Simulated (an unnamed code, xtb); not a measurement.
One start relaxed at several levels (xtb for GFN2-xTB, else the unnamed code in def2-TZVP; correlated levels with the program's default frozen cores; the unnamed code runs unrestricted): BH2 (intended: SMILES [BH2]), every atom displaced at random, sigma 0.20 A.

```xyz
3

B     -0.1070     0.0735     0.0003
H      0.0327    -1.0292     1.1757
H      0.0744     0.9556    -1.1760
```
Charge 0, spin multiplicity 2.

Bonds are judged by distance (1.2 times the sum of covalent radii, 1.32 for bridging hydrogen, 1.5 where pieces are held stiffly; atoms across a flat four-ring of two O, N, S or halogen bridges, and doubly bridged s-block atoms, are not joined).

The multiplicity alone is fixed; the levels may sit in different spatial states.

| level | first stationary point | lowering from it (kcal/mol) | final structure | point group | B–H bonds (Å) | lowest mode (cm⁻¹) | rough cost (core-s, shared machine) |
|---|---|---|---|---|---|---|---|
| GFN2-xTB | minimum | 0.0 | same bonds | C2v | 1.159 | 872 | - |
| HF | minimum | 0.0 | same bonds | C2v | 1.184 | 1100 | 2 |
| MP2 | minimum | 0.0 | same bonds | C2v | 1.186 | 1036 | 4 |
| CCSD(T) | minimum | 0.0 | same bonds | C2v | (withheld) | (withheld) | 20 |

### Question
Estimate the withheld CCSD(T) entries.

### Answer

- CCSD(T), B–H bonds (Å): 1.191
- CCSD(T), lowest mode (cm⁻¹): 1014

GFN2-xTB: This xTB method has no spin polarisation; the multiplicity only sets the occupations.
HF: At the end point <S²> = 0.75.
MP2, CCSD(T): At the end point <S²> of the reference = 0.75.
